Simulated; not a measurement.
Reactions of CH$_{3}$BF$_{2}$S, SMILES `CSB(F)F`.

Calculated with an electronic-structure code (gas phase, PBE0-D4/def2-TZVP geometries, no zero-point term in ΔE). CCSD(T)/CBS is the MP2 limit (def2-TZVPP, def2-QZVPP) plus CCSD(T) − MP2 in def2-TZVPP, frozen cores. This one scheme is used for every species, atoms too. Open shells (•) are unrestricted, without spin–orbit coupling. Spin–orbit coupling would lower the free atoms: a little for B, C, F, S. For Ge outer-core shells are correlated without core-valence functions, so the limit isn't a true one: a few kJ/mol of doubt a bond, and 10 to 20 or more in all where bonds break to atoms. Scalar relativity is left out up to krypton. Each species was taken in one conformer, which may not be the lowest.

(1) Order these by ΔE at CCSD(T)/CBS, lowest first. (Estimate.)
A. `CSB(F)F` + HCl → `CSB(F)Cl` + H–F
B. `CSB(F)F` → B• + C• + 2 F• + 3 H• + S•
C. `CSB(F)F` + `N#CB(Cl)Cl` → `N#CB(F)F` + `CSB(Cl)Cl`
D. `CSB(F)F` → `[CH2]` (triplet) + `FB(F)S`
E. `CSB(F)F` → `FBSCF`
F. `CSB(F)F` + `[BH2][GeH2][OH]` → `CSB(O)F` + `[BH2][GeH2][F]`
G. `CSB(F)F` + H₂O → `CSB(O)F` + H–F

Largest T1 diagnostic: 0.014, for `N#CB(F)F`.

## Answers

(1) F (-0.22 eV), C (-0.13 eV), G (+0.12 eV), A (+0.55 eV), E (+2.37 eV), D (+4.43 eV), B (+34.01 eV).

Wall times of runs on species here: PBE0-D4/def2-TZVP vibrational analysis (14 runs), 0.8 s to 3.5 min each. They ran on 2 to 4 threads of various AMD EPYC and Arm Neoverse processors (where recorded), plus one NVIDIA H100 GPU for one of the runs. Some shared hosts and GPUs; development build.
